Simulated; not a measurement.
All-electron atom: Pa+ in [Xe] 4f14 5d10 5f2 6s1 6p6 7s2 6d1 (not the ground configuration).

Method: scalar-relativistic Kohn-Sham, RPBE, spin-polarised, spherical densities, finite nucleus; open shells are filled with parallel spins first (spin-orbit coupling, left out, can overturn this in heavy ions); Fermi nuclear charge, rms radius 5.6995 fm; computed with a radial shooting solver on a logarithmic mesh with Libxc functionals.

Energy parts (Ry):
total: -54379.0088
kinetic: 63589.0058
electron-nucleus: -137259.5616
Hartree: 20217.2148
exchange-correlation: -925.6677

Orbitals (lengths in bohr, moments of r in powers of bohr):
| orbital | occ. | eigenvalue (Ry) | <r^4> | <r^2> | <1/r> | <r> |
|---|---|---|---|---|---|---|
| 1s up | 1 | -8298.253 | 2.077e-07 | 0.0002701 | 120.2 | 0.01388 |
| 1s down | 1 | -8298.248 | 2.077e-07 | 0.0002701 | 120.2 | 0.01388 |
| 2s up | 1 | -1545.965 | 0.00002860 | 0.004041 | 28.34 | 0.05827 |
| 2s down | 1 | -1545.961 | 0.00002860 | 0.004041 | 28.34 | 0.05827 |
| 2p up | 3 | -1290.089 | 0.00002574 | 0.003591 | 23.82 | 0.05413 |
| 2p down | 3 | -1290.085 | 0.00002573 | 0.003591 | 23.82 | 0.05413 |
| 3s up | 1 | -389.4726 | 0.001010 | 0.02587 | 10.46 | 0.1503 |
| 3s down | 1 | -389.4568 | 0.001009 | 0.02587 | 10.46 | 0.1503 |
| 3p up | 3 | -318.1926 | 0.001194 | 0.02762 | 9.182 | 0.1543 |
| 3p down | 3 | -318.1763 | 0.001194 | 0.02762 | 9.182 | 0.1543 |
| 3d up | 5 | -255.1064 | 0.0009209 | 0.02299 | 8.530 | 0.1403 |
| 3d down | 5 | -255.0928 | 0.0009208 | 0.02299 | 8.530 | 0.1403 |
| 4s up | 1 | -99.12089 | 0.02055 | 0.1198 | 4.559 | 0.3260 |
| 4s down | 1 | -99.10709 | 0.02055 | 0.1198 | 4.558 | 0.3260 |
| 4p up | 3 | -75.81096 | 0.02839 | 0.1395 | 4.023 | 0.3506 |
| 4p down | 3 | -75.79819 | 0.02839 | 0.1395 | 4.023 | 0.3506 |
| 4d up | 5 | -51.92797 | 0.03591 | 0.1526 | 3.634 | 0.3642 |
| 4d down | 5 | -51.91377 | 0.03588 | 0.1526 | 3.634 | 0.3642 |
| 4f up | 7 | -26.48423 | 0.04254 | 0.1539 | 3.287 | 0.3622 |
| 4f down | 7 | -26.46523 | 0.04247 | 0.1538 | 3.287 | 0.3621 |
| 5s up | 1 | -22.47395 | 0.3802 | 0.5206 | 2.042 | 0.6827 |
| 5s down | 1 | -22.41924 | 0.3780 | 0.5194 | 2.045 | 0.6819 |
| 5p up | 3 | -15.33219 | 0.6270 | 0.6623 | 1.764 | 0.7684 |
| 5p down | 3 | -15.25969 | 0.6208 | 0.6594 | 1.768 | 0.7668 |
| 5d up | 5 | -7.70738 | 1.315 | 0.9324 | 1.457 | 0.9063 |
| 5d down | 5 | -7.60367 | 1.292 | 0.9244 | 1.463 | 0.9025 |
| 6s up | 1 | -4.16651 | 8.761 | 2.483 | 0.8814 | 1.492 |
| 6s down | 0 | -3.99052 | 8.931 | 2.501 | 0.8792 | 1.497 |
| 6p up | 3 | -2.40207 | 19.78 | 3.673 | 0.7134 | 1.810 |
| 6p down | 3 | -2.24676 | 20.89 | 3.757 | 0.7050 | 1.830 |
| 5f up | 2 | -0.97501 | 13.94 | 2.595 | 0.9053 | 1.461 |
| 5f down | 0 | -0.82659 | 15.86 | 2.692 | 0.9026 | 1.479 |
| 7s up | 1 | -0.77421 | 305.5 | 14.49 | 0.3505 | 3.601 |
| 6d up | 1 | -0.75328 | 119.5 | 8.518 | 0.4687 | 2.723 |
| 7s down | 1 | -0.72230 | 346.7 | 15.39 | 0.3391 | 3.710 |
| 6d down | 0 | -0.66241 | 148.2 | 9.368 | 0.4474 | 2.848 |
| 7p up | 0 | -0.44761 | 942.0 | 25.34 | 0.2620 | 4.758 |
| 7p down | 0 | -0.41916 | 1098 | 27.32 | 0.2516 | 4.939 |

The highest occupied level is 7s down at -9.827 eV. The configuration is held as typed, so some empty levels lie below it. The electron density at the nucleus is 6.302e+06 e/bohr^3 (large components only). The density falls to 0.001 e/bohr^3 at r = 5.03 bohr. Spin moment in Bohr magnetons: 4. The spin density at the nucleus is 1300 e/bohr^3 (1s 4, 2s 1, 3s -3, 4s 4, 5s -17, 6s 1295, 7s 16). Summed over all electrons, <r^2> = 87.88 bohr^2, which gives a Langevin (diamagnetic) susceptibility term of -69.6 x 10^-6 cm^3/mol.

Cost: the run behind this took 0.49 s of wall time on one thread (processor not recorded).
